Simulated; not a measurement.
Values are calculated unless marked as measured or tabulated.
Question: Coulomb parameter of the 5f shell of the berkelium ion Bk+ in the model configuration [Rn] 5f8.5 7s1.5, as a second difference U = [E(n + 0.25) + E(n - 0.25) - 2 E(n)] / (0.25)^2 with all orbitals relaxed. "Bare": the charge of the atom changes with n. "Screened": the 7s shell takes up the change at fixed total charge, which measures U(5f,5f) + U(7s,7s) - 2 U(5f,7s). Level of theory: scalar-relativistic Kohn-Sham, PBE, spin-unpolarised, spherical densities, point nucleus (a radial shooting solver on a logarithmic mesh with Libxc functionals). Estimate both.

Answer: U(bare) = 12.585 eV, U(screened by 7s) = 3.941 eV, against the Slater integral F0(5f,5f) = 20.735 eV with frozen orbitals.

Run times: 5 timed runs behind this took 0.19 to 0.2 s of wall time each (median 0.2 s), on one thread (processor not recorded).
